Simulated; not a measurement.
The numbers below are computed, except where a source is named.
Species: Db I. Configuration: [Rn] 5f14 6d4 7s1 (not the ground configuration).

Code: a radial shooting solver on a logarithmic mesh with Libxc functionals. Model: Dirac Kohn-Sham, SOGGA, spin-unpolarised, spherical densities, finite nucleus; open shells fill j = l - 1/2 first; Fermi nuclear charge, rms radius 5.96 fm (estimated from 0.836 A^(1/3) + 0.57 fm).

Energy parts (eV):
total: -1080542.72
kinetic: 1444951.38
electron-nucleus: -2903094.59
Hartree: 394124.55
exchange-correlation: -16524.04

Orbitals (lengths in bohr, moments of r in powers of bohr):
\begin{tabular}{lrrr}
orbital & occ. & eigenvalue (eV) & <r^4> \\ \hline
1s1/2 & 2 & -161023.6 & 9.354e-08 \\
2s1/2 & 2 & -31724.11 & 0.00001174 \\
2p1/2 & 2 & -30806.60 & 6.348e-06 \\
2p3/2 & 4 & -23239.00 & 0.00001576 \\
3s1/2 & 2 & -8332.616 & 0.0004186 \\
3p1/2 & 2 & -7895.004 & 0.0003435 \\
3p3/2 & 4 & -6092.633 & 0.0006628 \\
3d3/2 & 4 & -5405.374 & 0.0004049 \\
3d5/2 & 6 & -5073.528 & 0.0004823 \\
4s1/2 & 2 & -2282.020 & 0.008007 \\
4p1/2 & 2 & -2073.454 & 0.007844 \\
4p3/2 & 4 & -1573.521 & 0.01392 \\
4d3/2 & 4 & -1246.166 & 0.01357 \\
4d5/2 & 6 & -1160.281 & 0.01569 \\
4f5/2 & 6 & -729.0141 & 0.01374 \\
4f7/2 & 8 & -704.4857 & 0.01471 \\
5s1/2 & 2 & -544.9438 & 0.1239 \\
5p1/2 & 2 & -455.6121 & 0.1394 \\
5p3/2 & 4 & -320.2317 & 0.2509 \\
5d3/2 & 4 & -189.7618 & 0.3637 \\
5d5/2 & 6 & -170.0357 & 0.4292 \\
6s1/2 & 2 & -81.0866 & 2.775 \\
6p1/2 & 2 & -52.7635 & 4.228 \\
6p3/2 & 4 & -30.3180 & 9.938 \\
5f5/2 & 6 & -22.8376 & 1.760 \\
5f7/2 & 8 & -19.5108 & 2.050 \\
7s1/2 & 1 & -5.6906 & 224.5 \\
6d3/2 & 4 & -2.5684 & 148.2 \\
7p1/2 & 0 & -1.7381 & 1012 \\
6d5/2 & 0 & -1.5818 & 282.6 \\
7p3/2 & 0 & -0.7395 & 3660 \\
\end{tabular}

The highest occupied level is 6d3/2 at -2.568 eV. The electron density at the nucleus is 1.875e+07 e/bohr^3.

The calculation behind this needed 0.33 s of wall time on one thread (processor not recorded).
